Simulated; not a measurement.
The einsteinium ion Es89+, configuration [Ne].

All-electron calculation, Dirac Kohn-Sham, BLYP, spin-unpolarised, spherical densities, finite nucleus; Fermi nuclear charge, rms radius 5.85 fm (estimated from 0.836 A^(1/3) + 0.57 fm). Program: a radial shooting solver on a logarithmic mesh with Libxc functionals.

Energy parts (eV):
part                       energy
total                  -588820.17
kinetic                 808824.01
electron-nucleus      -1424834.74
Hartree                  32943.16
exchange-correlation     -5752.61

Orbitals (lengths in bohr, moments of r in powers of bohr; r(90%) holds 90 % of the orbital's charge):
\begin{tabular}{lrrrrr}
orbital & occ. & eigenvalue (eV) & <1/r> & <r^2> & r(90%) \\ \hline
1s1/2 & 2 & -148513.1 & 140.7 & 0.0002111 & 0.0228 \\
2s1/2 & 2 & -35942.02 & 36.73 & 0.002989 & 0.0789 \\
2p1/2 & 2 & -35256.96 & 36.72 & 0.002010 & 0.0677 \\
2p3/2 & 4 & -29525.49 & 25.23 & 0.003094 & 0.0818 \\
3s1/2 & 0 & -14811.83 & 14.33 & 0.01733 & 0.181 \\
3p1/2 & 0 & -14572.11 & 14.30 & 0.01507 & 0.171 \\
3p3/2 & 0 & -12977.85 & 11.02 & 0.01964 & 0.194 \\
\end{tabular}

The highest occupied level is 2p3/2 at -29525 eV. For comparison, the ionisation energy in NIST's Atomic Spectra Database is 29700 eV (theoretical). In exact Kohn-Sham theory the highest level is minus the ionisation energy, but local and semilocal functionals leave it too shallow, through self-interaction and a potential that decays too fast; potentials with the right tail come closer. The electron density at the nucleus is 1.065e+07 e/bohr^3. Summed over all electrons, <r^2> = 0.02280 bohr^2, which gives a Langevin (diamagnetic) susceptibility term of -0.0181 x 10^-6 cm^3/mol.

Timing: the calculation behind this needed 0.04 s of wall time on one thread (processor not recorded).
